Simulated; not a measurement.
The program was given this input:
Input:
```yaml
crystal:
  periodic: [false, false, false]
  atoms:
    - {symbol: As, position_ang: [-0.00000000, -0.00000000, -1.04699221]}
    - {symbol: As, position_ang: [0.00000000, 0.00000000, 1.04699221]}
basis:
  gaussian:
    orbitals: cc-pVTZ
hamiltonian:
  xc: b3lyp5
```

### Question
What does this run give for the total energy, number of basis functions?

### Answer

```json
{
 "total_energy": "-4471.667355 Ha",
 "number_of_basis_functions": "86"
}
```
